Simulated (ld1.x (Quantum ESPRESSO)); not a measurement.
# LDA (PZ) PAW dataset for Nb (Z = 41), scalar-relativistic all-electron reference.

ld1.x (Quantum ESPRESSO) 7.5 input, shortened:

```
&input
   title='Nb', zed=41., rel=1, dft='PZ', iswitch=3,
   config='[Kr] 4d4 5s1 5p0'
 /
 &inputp
   pseudotype=3, lpaw=.true., tm=.true., lloc=-1, rcloc=3.95,
   nlcc=.true., new_core_ps=.true., rcore=2.05,
   which_augfun='PSQ', rmatch_augfun_nc=.true.
 /
6
5S  1  0   1.00   0.00  2.60  3.15  0.0
5S  1  0   0.00   2.10  2.60  3.15  0.0
5P  2  1   0.00   0.00  4.00  4.45  0.0
5P  2  1   0.00   0.65  4.00  4.45  0.0
4D  3  2   4.00   0.00  1.75  2.05  0.0
4D  3  2   0.00   1.90  1.75  2.05  0.0
 &test
   configts(1)='4d4 5s1 5p0'
 /
```

All-electron outer shells of the reference configuration (LDA (PZ), scalar-relativistic, ld1.x):

| shell | level (eV) | outermost node (bohr) | outermost maximum (bohr) |
| --- | --- | --- | --- |
| 4s | -58.46 | 0.53 | 1.02 |
| 4p | -34.61 | 0.54 | 1.12 |
| 5s | -4.20 | 1.40 | 3.04 |
| 4d | -3.21 | 0.55 | 1.51 |
| 5p | -1.22 | 1.62 | 4.21 |

Calculated quality:

| Quantity | Value |
| --- | --- |
| Cutoffs needed | 21 Ry and 35 Ry (the cutoffs (Ry, on a coarse ladder) from which the occupation-weighted sum of valence levels, in a spherical-Bessel basis at the reference potential, stays within 10 and 1 mRy of its value at 400 Ry) |
| Ghost test | no extra level below or beside the all-electron valence levels (s, p, d, f tested) (spherical-Bessel basis up to 400 Ry, 20 bohr box) |
| Largest excitation error | -537 meV (all-electron minus pseudo) for 4d2 5s0 5p0, out of 7 test configurations |
| Lowest eigenvalue of the overlap operator | 0.59 (p channel) |
| Density cutoff estimated by the generator | 139 Ry |

Generation and tests took about 3.7 s on one core of a shared server CPU.
